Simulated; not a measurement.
Kinetic energies: the exact non-interacting value of the Kohn-Sham orbitals and orbital-free approximations, as 100 (|E| - |E exact|)/|E exact|, negative where the magnitude is too small. Species: Bi [Hg] 6p3; Cd [Kr] 4d10 5s2; Er65+ [He] 2s1. Calculated with a radial shooting solver on a logarithmic mesh with Libxc functionals: non-relativistic Kohn-Sham, exchange-only LDA, spin-polarised, spherical densities, point nucleus. Every spin shell is full or empty, so the densities are truly spherical. Functionals are evaluated on that one density, not self-consistently.

| functional | Bi | Cd | Er65+ |
|---|---|---|---|
| exact (hartree) | 20081.8 | 5457.82 | 5126.39 |
| Thomas-Fermi | -4.55 | -5.35 | -9.97 |
| von Weizsacker | -65.06 | -57.93 | -7.73 |
| TF + vW | +30.39 | +36.72 | +82.30 |
| TF + vW/9 | -0.67 | -0.68 | +0.28 |
| LC94 | +0.03 | +0.07 | +0.09 |
| APBEK | +0.05 | +0.13 | +0.04 |
| revAPBEK | +0.18 | +0.31 | +0.84 |
| Perdew 92 | -0.66 | -0.67 | +0.30 |
| Thakkar | -0.79 | -0.56 | +0.26 |
| Pearson | -0.82 | -0.93 | -4.13 |
| LKT | +15.68 | +19.46 | +54.27 |
| PG1 | +12.22 | +15.29 | +47.13 |
| DePristo-Kress | -0.19 | -0.09 | -0.20 |
| Ernzerhof | -0.47 | -0.40 | +3.10 |

Timing: 3 timed runs behind this took 0.08 to 0.44 s of wall time each, on one thread (processor not recorded).
